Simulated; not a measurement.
Start from `[CH3][Ti]([Cl])([Cl])[Cl]` and change one atom or group to get `[SH][Ti]([Cl])([Cl])[Cl]`.

PBE0-D4/def2-TZVP geometries, multiplicity 1. Each molecule was computed in one conformer, which needn't be the lowest.

Scalar relativity is left out up to krypton.

```
                                                                                  property  `[CH3][Ti]([Cl])([Cl])[Cl]`
                                            zero-point energy (PBE0-D4/def2-TZVP) / kJ/mol                        102.2
                                                         HOMO energy (PBE/def2-TZVPP) / eV                        -7.40
                                                     HOMO–LUMO gap (B3LYP/def2-TZVPP) / eV                         5.32
                                            size of the dipole moment (PBE/def2-TZVPP) / D                         1.34
ideal-gas entropy at 298 K and 1 bar (rigid rotor, harmonic PBE0-D4/def2-TZVP) / J/(mol·K)                          376
                                        size of the dipole moment (ωB97M-V/def2-TZVPP) / D                         1.64
```

(1) What does the change do to each property? (An estimate is asked.)

Results:

(1) The calculation gave: 
| property | `[SH][Ti]([Cl])([Cl])[Cl]` | shift |
| --- | --- | --- |
| zero-point energy (PBE0-D4/def2-TZVP) / kJ/mol | 34.7 | -67.5 |
| HOMO energy (PBE/def2-TZVPP) / eV | -7.11 | 0.29 |
| HOMO–LUMO gap (B3LYP/def2-TZVPP) / eV | 4.23 | -1.09 |
| size of the dipole moment (PBE/def2-TZVPP) / D | 0.81 | -0.53 |
| ideal-gas entropy at 298 K and 1 bar (rigid rotor, harmonic PBE0-D4/def2-TZVP) / J/(mol·K) | 390 | 14 |
| size of the dipole moment (ωB97M-V/def2-TZVPP) / D | 0.86 | -0.78 |

With PBE0 the HOMO rises by 0.62 eV and the LUMO falls by 0.52 eV, so the gap narrows by about 1.14 eV. PBE moves the HOMO by 0.29 eV and ωB97M-V by 0.92 eV. The zero-point energy changes by -67.5 kJ/mol with -6 modes. Dipoles are sizes alone; their direction can turn.

B3LYP here is the variant with VWN-RPA as its local correlation; programs differ in this.

Wall times of runs on species here (6 to 8 atoms): PBE0-D4/def2-TZVPP single point (2 runs), 4.3 to 8.6 s each; B97M-V/def2-TZVPP single point (2 runs), 8.5 to 17 s each; wB97M-V/def2-TZVPP single point (2 runs), 14 to 27 s each; PBE0-D4/def2-TZVP relaxation (2 runs), 19 to 44 s each; PBE0-D4/def2-TZVP vibrational analysis (2 runs), 2.2 to 3.7 min each. They ran on 4 threads of AMD EPYC 7R43 (where recorded). Some hosts were shared with other jobs. The program was a development build.
